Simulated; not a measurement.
Born–Oppenheimer molecular dynamics of CH$_{6}$ClNO$_{2}$Si (12 atoms, charge 0, multiplicity 1). It starts from a relaxed structure.

Computed with an electronic-structure code, RKS PBE0-D4/STO-3G.

```json
{
 "ensemble": "NVE (velocity Verlet)",
 "time step": "1 fs",
 "steps asked": "266",
 "starting velocities drawn for": "200 K",
 "masses": "H 3.016 u",
 "seed": "488528"
}
```

Frames 10 fs apart, positions in Å, forces in eV/Å.

Velocities at 60.0 fs (Å/ps):

```
N -1.42 -3.74 -2.51
C -1.21 2.44 -3.89
O 2.38 -0.14 -1.13
O -1.37 0.46 3.72
Si -2.00 0.23 -0.62
Cl 1.91 0.93 0.71
H -1.61 0.94 -2.01
H 5.00 -5.55 -2.75
H -0.12 -0.68 2.74
H -2.96 -4.17 -2.86
H 5.21 1.10 6.48
H -3.26 1.31 9.29
```

```xyz
12
Properties=species:S:1:pos:R:3:forces:R:3 time_fs=60.0 energy_less_start_eV=0.151 T=84
N -1.062 -0.392 -1.022 -0.11 0.28 0.52
C -0.031 -0.471 0.105 -0.40 0.63 -0.98
O 1.091 -1.367 -0.219 -1.08 -0.33 1.02
O -0.726 -1.062 1.239 -0.49 0.17 -0.29
Si 0.777 1.291 0.269 0.14 -0.62 -0.29
Cl -0.404 2.716 1.226 -0.20 0.11 0.11
H -0.701 0.273 -1.753 0.05 -0.17 -0.03
H -1.068 -1.327 -1.501 0.15 -0.19 -0.09
H 0.740 -2.138 0.375 0.67 -0.05 -0.44
H -1.723 -0.911 0.978 1.13 -0.04 0.10
H 2.015 1.162 0.990 0.15 0.13 0.17
H 1.027 1.751 -1.087 -0.02 0.08 0.18
12
Properties=species:S:1:pos:R:3:forces:R:3 time_fs=70.0 energy_less_start_eV=0.116 T=111
N -1.078 -0.426 -1.041 -0.11 -0.15 0.06
C -0.053 -0.453 0.061 0.17 -1.08 1.24
O 1.082 -1.366 -0.208 -0.31 0.84 -0.33
O -0.728 -1.044 1.254 0.99 0.66 -1.04
Si 0.768 1.281 0.272 0.45 -0.13 0.07
Cl -0.389 2.726 1.234 -0.30 0.04 0.14
H -0.725 0.241 -1.770 0.01 0.12 -0.22
H -0.998 -1.363 -1.521 -0.03 -0.02 0.02
H 0.812 -2.160 0.360 -0.25 -0.28 0.29
H -1.688 -0.951 0.949 -0.50 0.03 -0.03
H 2.007 1.190 1.028 -0.21 -0.07 -0.13
H 1.010 1.802 -1.053 0.09 0.02 -0.10
12
Properties=species:S:1:pos:R:3:forces:R:3 time_fs=80.0 energy_less_start_eV=0.154 T=82
N -1.097 -0.464 -1.059 0.21 -0.46 -0.16
C -0.067 -0.485 0.078 0.32 1.20 -0.96
O 1.054 -1.345 -0.199 0.96 -0.19 -0.64
O -0.706 -0.999 1.222 -0.14 -0.59 1.37
Si 0.769 1.268 0.274 -0.15 0.42 -0.24
Cl -0.381 2.738 1.247 -0.19 -0.21 0.01
H -0.753 0.207 -1.806 0.02 -0.08 0.31
H -0.934 -1.403 -1.536 -0.20 0.26 0.13
H 0.857 -2.173 0.353 -0.36 -0.02 0.22
H -1.668 -0.984 0.941 -0.75 0.08 -0.18
H 1.976 1.200 1.052 0.20 -0.18 0.03
H 1.020 1.851 -1.036 0.08 -0.24 0.12
12
Properties=species:S:1:pos:R:3:forces:R:3 time_fs=90.0 energy_less_start_eV=0.111 T=115
N -1.106 -0.517 -1.072 0.28 0.56 0.36
C -0.064 -0.454 0.048 -0.37 -0.38 0.13
O 1.070 -1.338 -0.218 -0.07 -0.66 0.36
O -0.713 -0.975 1.239 -0.84 -0.06 -0.23
Si 0.767 1.266 0.273 0.23 0.60 0.36
Cl -0.378 2.744 1.260 -0.06 -0.37 -0.13
H -0.775 0.176 -1.795 -0.14 0.02 -0.17
H -0.915 -1.437 -1.546 0.06 -0.26 -0.08
H 0.810 -2.146 0.379 0.14 0.64 -0.42
H -1.703 -0.999 0.927 0.93 0.10 0.21
H 1.980 1.156 1.072 -0.24 -0.14 -0.19
H 1.060 1.845 -1.014 0.09 -0.04 -0.21
12
Properties=species:S:1:pos:R:3:forces:R:3 time_fs=100.0 energy_less_start_eV=0.148 T=86
N -1.097 -0.551 -1.075 -0.15 0.31 -0.05
C -0.074 -0.440 0.024 0.39 -0.43 0.92
O 1.087 -1.339 -0.236 -0.99 0.56 0.34
O -0.727 -0.955 1.259 0.42 0.31 -1.17
Si 0.769 1.284 0.277 -0.11 -0.07 -0.56
Cl -0.377 2.741 1.269 -0.04 -0.21 -0.12
H -0.832 0.145 -1.817 -0.05 0.05 -0.10
H -0.897 -1.477 -1.543 0.04 0.01 0.07
H 0.767 -2.080 0.385 0.32 -0.50 0.13
H -1.690 -0.993 0.914 0.11 -0.03 0.12
H 1.953 1.067 1.062 0.14 0.03 0.17
H 1.121 1.820 -1.032 -0.08 -0.01 0.24
12
Properties=species:S:1:pos:R:3:forces:R:3 time_fs=110.0 energy_less_start_eV=0.163 T=75
N -1.096 -0.566 -1.077 -0.21 -0.26 0.08
C -0.066 -0.449 0.049 -0.30 0.92 -1.08
O 1.054 -1.326 -0.229 0.49 0.01 -0.15
O -0.718 -0.923 1.228 0.74 -0.32 1.05
Si 0.770 1.296 0.270 0.39 -0.89 0.22
Cl -0.378 2.732 1.276 -0.07 -0.06 -0.10
H -0.899 0.120 -1.857 0.28 -0.04 0.28
H -0.868 -1.507 -1.520 -0.08 0.43 0.10
H 0.824 -2.096 0.386 -0.04 -0.38 0.29
H -1.665 -0.990 0.918 -0.94 -0.01 -0.43
H 1.942 0.999 1.084 -0.23 0.35 -0.11
H 1.169 1.804 -1.017 -0.03 0.24 -0.14
12
Properties=species:S:1:pos:R:3:forces:R:3 time_fs=120.0 energy_less_start_eV=0.175 T=66
N -1.111 -0.577 -1.069 -0.21 0.44 -0.03
C -0.076 -0.413 0.019 -0.06 -1.09 0.70
O 1.042 -1.323 -0.220 0.93 -0.33 -0.40
O -0.711 -0.906 1.230 -0.77 0.13 0.00
Si 0.779 1.286 0.264 0.01 0.19 -0.38
Cl -0.380 2.720 1.279 -0.03 -0.17 -0.20
H -0.896 0.102 -1.841 0.05 0.20 -0.11
H -0.845 -1.496 -1.501 -0.01 -0.29 -0.15
H 0.886 -2.127 0.408 -0.52 0.87 -0.15
H -1.679 -0.978 0.887 0.46 0.03 0.27
H 1.907 1.017 1.106 0.28 0.07 0.17
H 1.199 1.847 -1.016 -0.14 -0.04 0.26
12
Properties=species:S:1:pos:R:3:forces:R:3 time_fs=130.0 energy_less_start_eV=0.148 T=86
N -1.133 -0.573 -1.069 0.37 0.21 0.01
C -0.084 -0.434 0.023 0.59 0.52 -0.15
O 1.074 -1.322 -0.239 -0.95 -0.11 0.61
O -0.721 -0.886 1.243 -0.53 -0.21 -0.35
Si 0.790 1.277 0.253 0.04 0.10 0.76
Cl -0.383 2.705 1.276 -0.06 -0.21 -0.23
H -0.874 0.118 -1.828 -0.09 -0.08 0.01
H -0.849 -1.496 -1.502 -0.18 -0.03 -0.19
H 0.811 -2.030 0.458 0.45 -0.16 -0.23
H -1.687 -0.968 0.887 0.54 0.00 0.36
H 1.924 1.065 1.148 -0.21 -0.01 -0.35
H 1.201 1.898 -0.979 0.04 -0.03 -0.26
12
Properties=species:S:1:pos:R:3:forces:R:3 time_fs=140.0 energy_less_start_eV=0.152 T=83
N -1.133 -0.558 -1.069 0.47 0.05 -0.13
C -0.063 -0.431 0.024 -0.78 0.21 -0.20
O 1.066 -1.322 -0.235 -0.27 0.15 0.02
O -0.731 -0.872 1.247 1.40 -0.04 0.21
Si 0.800 1.274 0.259 -0.20 0.63 -0.30
Cl -0.388 2.683 1.268 -0.20 -0.06 -0.08
H -0.874 0.131 -1.828 -0.07 0.00 0.01
H -0.906 -1.490 -1.542 -0.04 0.37 0.29
H 0.836 -1.999 0.477 0.21 -0.78 0.37
H -1.677 -0.966 0.931 -0.74 0.00 -0.47
H 1.927 1.105 1.126 0.32 -0.20 0.10
H 1.202 1.924 -0.986 -0.12 -0.32 0.18
12
Properties=species:S:1:pos:R:3:forces:R:3 time_fs=150.0 energy_less_start_eV=0.146 T=88
N -1.111 -0.526 -1.070 -0.44 0.38 0.08
C -0.082 -0.415 0.016 0.55 -0.74 0.83
O 1.038 -1.333 -0.213 0.68 -0.20 -0.55
O -0.710 -0.865 1.249 -0.19 0.07 -0.04
Si 0.805 1.287 0.262 0.36 -0.40 0.18
Cl -0.398 2.661 1.258 -0.33 0.26 0.14
H -0.892 0.155 -1.831 0.12 0.30 -0.16
H -0.960 -1.453 -1.536 0.18 -0.31 0.05
H 0.938 -2.069 0.495 -0.56 0.56 -0.03
H -1.672 -0.949 0.926 -0.09 0.01 0.07
H 1.983 1.093 1.104 -0.35 -0.03 -0.24
H 1.185 1.880 -0.988 0.06 0.11 -0.33
12
Properties=species:S:1:pos:R:3:forces:R:3 time_fs=160.0 energy_less_start_eV=0.131 T=100
N -1.107 -0.477 -1.071 0.00 0.03 0.68
C -0.065 -0.434 0.047 0.41 1.04 -1.00
O 1.042 -1.351 -0.222 -0.01 -0.66 0.35
O -0.701 -0.859 1.254 -1.29 -0.48 0.30
Si 0.817 1.290 0.263 -0.19 -0.47 -0.94
Cl -0.416 2.646 1.252 -0.17 0.25 0.13
H -0.879 0.217 -1.838 0.25 -0.37 0.29
H -0.970 -1.433 -1.497 0.04 0.15 -0.30
H 0.899 -2.040 0.535 -0.01 0.42 -0.45
H -1.684 -0.926 0.935 0.81 0.07 0.29
H 1.994 1.067 1.048 0.27 0.09 0.27
H 1.171 1.848 -1.043 -0.11 -0.07 0.39
12
Properties=species:S:1:pos:R:3:forces:R:3 time_fs=170.0 energy_less_start_eV=0.128 T=102
N -1.105 -0.432 -1.034 0.35 -0.13 -0.48
C -0.026 -0.405 0.033 -0.87 -0.80 0.67
O 1.048 -1.383 -0.233 -0.57 0.64 -0.08
O -0.711 -0.870 1.275 1.20 0.25 -0.67
Si 0.827 1.278 0.245 0.25 0.17 0.69
Cl -0.439 2.635 1.248 0.21 -0.16 -0.17
H -0.791 0.224 -1.802 -0.09 0.11 0.07
H -0.971 -1.372 -1.517 -0.08 0.14 0.30
H 0.829 -1.983 0.550 0.12 -0.72 0.40
H -1.673 -0.894 0.957 -0.25 0.05 -0.24
H 2.036 1.074 1.042 -0.38 0.20 -0.18
H 1.138 1.820 -1.044 0.10 0.25 -0.31
```

Of the whole run (266 fs, mean temperature of the second half 105 K): The conserved energy stayed within 0.18 meV per atom of its start (net change 0.11 meV per atom), so the integration is sound. The temperature averaged 0.52 of the 200 K drawn at the start: a run that starts near a minimum puts about half its kinetic energy into the potential. A run of 0.27 ps of so small a system gives no equilibrium averages. Limits of this set-up: minimal basis.

Run time: 11 min on 1 thread of Arm Neoverse V1, on a shared host, peak memory 0.1 GiB.
